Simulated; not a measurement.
`[AlH2][NH][SiH2]Cl` + `B[CH](C)[GeH3]` → `C[CH]([AlH2])[GeH3]` + `BN[SiH2]Cl`  (redistribution)

Calculated with an electronic-structure code (gas phase, PBE0-D4/def2-TZVP geometries, no zero-point term in ΔE). CCSD(T)/CBS is the MP2 limit (def2-TZVPP, def2-QZVPP) plus CCSD(T) − MP2 in def2-TZVPP, frozen cores. Functionals use def2-TZVPP. B3LYP here is the variant with VWN-RPA as its local correlation; programs differ in this. For Ge outer-core shells are correlated without core-valence functions, which leaves a few kJ/mol of doubt a bond. Scalar relativity is left out up to krypton. Each species was taken in one conformer, which may not be the lowest.

`[AlH2][NH][SiH2]Cl`:

Z-matrix (Å, degrees):
```
Si
N 1 1.708
Cl 1 2.066 2 112.4
H 1 1.481 2 111.9 3 118.1
H 1 1.479 2 108.2 3 -118.0
Al 2 1.790 1 128.6 3 103.5
H 2 1.013 1 114.8 3 -72.5
H 6 1.579 2 117.4 1 2.6
H 6 1.581 2 117.3 1 -178.1
```

`B[CH](C)[GeH3]`:

```xyz
13

B    -0.096   -0.273    1.526
C     0.570    0.189    0.241
C     1.205   -0.810   -0.713
Ge   -1.201    0.856   -0.483
H    -0.373    0.518    2.385
H    -0.443   -1.415    1.653
H     1.132    1.124    0.316
H     0.591   -1.709   -0.809
H     2.180   -1.125   -0.332
H     1.361   -0.402   -1.715
H    -1.311    2.371   -0.269
H    -2.412    0.171    0.179
H    -1.203    0.506   -1.979
```

`C[CH]([AlH2])[GeH3]`:

```xyz
13

C     1.224   -0.877   -0.476
C     0.414    0.226    0.216
Al   -0.484   -0.307    1.866
Ge   -0.924    0.967   -1.022
H     2.038   -1.242    0.156
H     1.675   -0.537   -1.415
H     0.600   -1.743   -0.715
H     1.052    1.088    0.450
H    -1.026    0.802    2.867
H    -0.696   -1.851    2.182
H    -0.254    1.326   -2.364
H    -1.595    2.224   -0.437
H    -2.026   -0.076   -1.307
```

`BN[SiH2]Cl`:

Z-matrix (Å, degrees):
```
Si
N 1 1.730
Cl 1 2.055 2 111.1
H 1 1.480 2 110.0 3 117.1
H 1 1.475 2 108.1 3 -119.1
B 2 1.403 1 125.7 3 106.7
H 2 1.011 1 117.1 3 -71.9
H 6 1.197 2 118.7 1 0.6
H 6 1.196 2 119.6 1 -179.7
```

```tsv
level	ΔE (kJ/mol)	difference from CCSD(T)/CBS
PBE-D4	-2.2	-2.1
r2SCAN-D4	2.6	2.7
PBE0-D4	-2.4	-2.3
B3LYP-D4	-2.8	-2.7
ωB97X-V	-2.7	-2.6
ωB97M-V	-1.2	-1.1
B2PLYP	-1.4	-1.3
PBE	-2.6	-2.5
r2SCAN	2.6	2.7
PBE0	-2.6	-2.5
B3LYP	-3.5	-3.4
HF/def2-TZVPP	-6.2	-6.1
MP2/def2-TZVPP	2.2	2.3
SCS-MP2/def2-TZVPP	0.2	0.3
CCSD/def2-TZVPP	-0.7	-0.6
CCSD(T)/def2-TZVPP	-0.1	0.0
HF/def2-QZVPP	-5.5	-5.4
MP2/def2-QZVPP	2.4	2.5
SCS-MP2/def2-QZVPP	0.3	0.4
HF/CBS(def2)	-5.4	-5.3
MP2/CBS(def2)	2.2	2.3
CCSD/CBS(def2)	-0.7	-0.6
CCSD(T)/CBS	-0.1	0
```

Largest T1 diagnostic among the species: 0.011.

In def2-TZVPP, CCSD(T) changes the Hartree–Fock value by +6.1 kJ/mol (the triples alone add +0.6 kJ/mol) and MP2 changes it by +8.4 kJ/mol.

CCSD(T)/CBS has its own doubt, a few kJ/mol and more with outer-core shells, so smaller differences from it don't rank the levels.

Wall-clock times of runs on species here (9 to 13 atoms): PBE-D4/def2-TZVPP single point (4 runs), 1.6 to 3.1 s each on 2 to 4 threads; B3LYP-D4/def2-TZVPP single point (4 runs), 2.8 to 6 s each on 2 to 4 threads; B97M-V/def2-TZVPP single point (2 runs), 4.6 to 12 s each on 2 threads; wB97M-V/def2-TZVPP single point (4 runs), 6.5 to 15 s each on 2 to 4 threads; PBE0-D4/def2-TZVP relaxation (4 runs), 15 to 45 s each on 2 to 4 threads; CCSD(T)/def2-TZVPP single point (4 runs), 32 s to 4.3 min each on 2 to 4 threads. They ran on Arm Neoverse V1 or Arm Neoverse V2 (where recorded). Some hosts were shared, so the times are rough. The program was a development build.
